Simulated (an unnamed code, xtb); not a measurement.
## Two isomers of C6H3NOS

Structure X: `N#Cc1cccsc1=O`, a singlet. Structure Y: `N#Cc1cc(=O)ccs1`, a singlet. Both are isolated molecules in the gas phase, relaxed with B3LYP-D3(BJ)/def2-SVP.

Runs give these differences E(Y) − E(X): GFN2-xTB +9.3 kcal/mol; HF/STO-3G +1.7 kcal/mol (at GFN2-xTB geometries); r2SCAN-D4/def2-SVP +8.9 kcal/mol (at GFN2-xTB geometries).

Task: Estimate E(Y) − E(X) at the level CCSD(T)/def2-SVP + ΔMP2/def2-TZVPP.

Result: Calculated at CCSD(T)/def2-SVP + ΔMP2/def2-TZVPP: E(Y) − E(X) = +5.5 kcal/mol, so structure X lies lower.

Level by level:

```json
{"level": "GFN2-xTB", "geometry": "GFN2-xTB", "E(Y) − E(X) (kcal/mol)": "+9.3", "departure from the last row (kcal/mol)": "+3.8", "job, with rough time for the two": "optimisation"}
{"level": "HF/STO-3G", "geometry": "GFN2-xTB", "E(Y) − E(X) (kcal/mol)": "+1.7", "departure from the last row (kcal/mol)": "−3.8", "job, with rough time for the two": "single point, 0.4 s"}
{"level": "r2SCAN-D4/def2-SVP", "geometry": "GFN2-xTB", "E(Y) − E(X) (kcal/mol)": "+8.9", "departure from the last row (kcal/mol)": "+3.4", "job, with rough time for the two": "single point, 4.1 s"}
{"level": "B3LYP-D3(BJ)/def2-SVP", "geometry": "B3LYP-D3(BJ)/def2-SVP", "E(Y) − E(X) (kcal/mol)": "+8.0", "departure from the last row (kcal/mol)": "+2.6", "job, with rough time for the two": "optimisation, 32 s"}
{"level": "HF/def2-SVP", "geometry": "B3LYP-D3(BJ)/def2-SVP", "E(Y) − E(X) (kcal/mol)": "+5.0", "departure from the last row (kcal/mol)": "−0.5", "job, with rough time for the two": "part of the CCSD(T) run"}
{"level": "MP2/def2-SVP", "geometry": "B3LYP-D3(BJ)/def2-SVP", "E(Y) − E(X) (kcal/mol)": "+6.9", "departure from the last row (kcal/mol)": "+1.5", "job, with rough time for the two": "part of the CCSD(T) run"}
{"level": "CCSD(T)/def2-SVP", "geometry": "B3LYP-D3(BJ)/def2-SVP", "E(Y) − E(X) (kcal/mol)": "+6.5", "departure from the last row (kcal/mol)": "+1.0", "job, with rough time for the two": "single point"}
{"level": "CCSD(T)/def2-SVP + ΔMP2/def2-TZVPP", "geometry": "B3LYP-D3(BJ)/def2-SVP", "E(Y) − E(X) (kcal/mol)": "+5.5", "departure from the last row (kcal/mol)": "", "job, with rough time for the two": "single point, 83 s"}
```

As drawn, both hold the same kinds of bond in the same numbers.

The levels shown agree on the order. The largest departure from CCSD(T)/def2-SVP + ΔMP2/def2-TZVPP is that of HF/STO-3G, 3.8 kcal/mol. The last row adds to CCSD(T) the change of the MP2 difference between the two basis sets, here −1.0 kcal/mol.

With thermal terms from frequencies at re-optimised GFN2-xTB minima (ideal gas, soft modes damped towards free rotors, one conformer each, 298.15 K, 1 atm): the zero-point term adds −0.2 kcal/mol; ΔH is +5.3 and ΔG +5.2 kcal/mol.

The correlated steps freeze 13 core orbitals. Run with the unnamed code, xtb 6.7.1; the last row on 4 threads of Arm Neoverse V2 on a shared host.
